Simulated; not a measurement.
Results at the PBE0-D4/def2-TZVP geometry: LUMO energy (B3LYP/def2-TZVPP) -2.82 eV; HOMO–LUMO gap (ωB97M-V/def2-TZVPP) 9.42 eV; ideal-gas entropy at 298 K and 1 bar (rigid rotor, harmonic PBE0-D4/def2-TZVP) 314 J/(mol·K).

Problem. Which molecule gave them?
A. `C=C(F)[SeH]`
B. `F[SiH]1BCO1`
C. `O[SiH](F)[AlH2]`
D. `NC(N)(F)SS`

Solution. B. The others give `C=C(F)[SeH]`: -0.67, 10.72, 306; `O[SiH](F)[AlH2]`: -2.39, 9.05, 346; `NC(N)(F)SS`: -0.85, 10.58, 356.

B3LYP here is the variant with VWN-RPA as its local correlation; programs differ in this.

Wall times of runs on species here: PBE0-D4/def2-TZVP vibrational analysis (4 runs), 60 s to 2.6 min each. They ran on 2 to 4 threads of Arm Neoverse V2 or Intel Xeon 6975P-C (where recorded). Some shared hosts; development build.
